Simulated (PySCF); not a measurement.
Computed data sheet: `[CH3][Sb]([CH3])([CH3])->[Mo](<-[C-]#[O+])(<-[C-]#[O+])(<-[C-]#[O+])(<-[C-]#[O+])<-[C-]#[O+]` (Mo(SbMe3)(CO)5)

Compound: Mo(SbMe3)(CO)5, C8H9MoO5Sb (singlet state).
Geometry (PBE0-D3(BJ)/def2-SVP, Å), atoms numbered from 1 in this order:
```
atom  x, y, z in Å
Mo1   -0.015   -0.025   -1.846
Sb2    0.001    0.005    0.895
C3     1.755    0.742    1.884
C4    -1.494    1.178    1.889
C5    -0.250   -1.851    1.938
H6     1.632    0.690    2.975
H7     1.927    1.783    1.579
H8     2.620    0.136    1.578
H9    -1.392    2.227    1.578
H10   -2.488    0.816    1.591
H11   -1.382    1.100    2.979
H12   -1.216   -2.292    1.657
H13    0.553   -2.541    1.643
H14   -0.219   -1.689    3.025
C15   -0.031   -0.036   -3.840
O16   -0.040   -0.044   -4.988
C17    2.024    0.008   -1.846
O18    3.170    0.027   -1.843
C19   -2.054   -0.057   -1.808
O20   -3.200   -0.076   -1.784
C21   -0.049    2.014   -1.839
O22   -0.071    3.160   -1.833
C23    0.019   -2.065   -1.820
O24    0.043   -3.210   -1.805
```

**PBE0-D3(BJ)/def2-SVP geometry optimisation, gas phase, def2 core potentials past Kr (PySCF)**

```yaml
Rotational_constants_A_B_C: 0.491, 0.278, 0.278 GHz
```

From CAM-B3LYP/def2-SVPD ground state and vertical TDDFT (core frozen in the response) (PySCF):

```yaml
Dipole_moment: 5.50 D
HOMO_energy: -7.62 eV
LUMO_energy: -0.54 eV
HOMO–LUMO_gap: 7.08 eV
Lowest_singlet_excitation: 3.73 eV (332 nm, f = 0.000)
Strongest_line_among_the_10_lowest_singlet_transitions: S7 at 4.14 eV (299 nm, f = 0.024)
Lowest_triplet_excitation_Tamm–Dancoff: 3.44 eV
Static_isotropic_polarisability: 202.7 au
```

From PBE0/pcSseg-1 (def2-TZVP on Mo, def2-TZVP on Sb) ground state and GIAO shieldings (PySCF):

```yaml
Lowest_Mulliken_atomic_charge: -0.98 e on Mo1
Highest_Mulliken_atomic_charge: +0.43 e on Sb2
13C_chemical_shifts_computed_TMS_as_zero_by_class: 224.5 (C15), 220.8 (C17/C19/C21/C23), 7.5 (C3/C4/C5) ppm
1H_chemical_shifts_computed_TMS_as_zero_by_class: 0.91 (H6/H7/H8/H9/H10/H11/H12/H13/H14) ppm
Mayer_bond_orders_between_heavy_atoms: Mo1–Sb2 0.75, Mo1–C15 1.05, Mo1–C17 0.95, Mo1–C19 0.95, Mo1–C21 0.95, Mo1–C23 0.95, Sb2–C3 1.07, Sb2–C4 1.07, Sb2–C5 1.07, C15–O16 2.19, C17–O18 2.20, C19–O20 2.20, C21–O22 2.19, C23–O24 2.21
```

Monoisotopic mass (most abundant isotopes): 403.8542 u.

S1 lies 3.35 eV below the HOMO–LUMO gap; its leading configuration is HOMO−2→LUMO, weight 0.61. The vertical singlet–triplet gap S1 − T1 is 0.29 eV (TDDFT singlet less Tamm–Dancoff triplet). No computed singlet falls in the visible range (750 to 380 nm, 1.65 to 3.26 eV); S1 lies 0.47 eV above its blue end. In wavenumbers S1 is 30100 cm⁻¹ (1 eV = 8065.54 cm⁻¹).

Geometry: PBE0-D3(BJ)/def2-SVP; no solvent or vibrations. Atoms past krypton carry effective core potentials; spin–orbit coupling is left out. Atoms bound to Mo and Sb lack the heavy atom's spin–orbit term in their shielding, so their NMR values are less reliable. NMR classes are plain means over equivalent atoms (diastereotopic ones count apart unless rotation or inversion swaps them), as if these changed places fast; in this geometry the members of some classes differ.

Time and hardware: 3 timed runs behind this (inputs of 24 atoms) took 80 s to 4.1 min of wall time each, on 2 threads of AMD EPYC 9R45. For example: TDDFT CAM-B3LYP/def2-SVPD, 2.7 min; PBE0-D3(BJ)/def2-SVP geometry optimisation, 4.1 min. This isn't a like-for-like benchmark. The hosts were shared with other jobs.
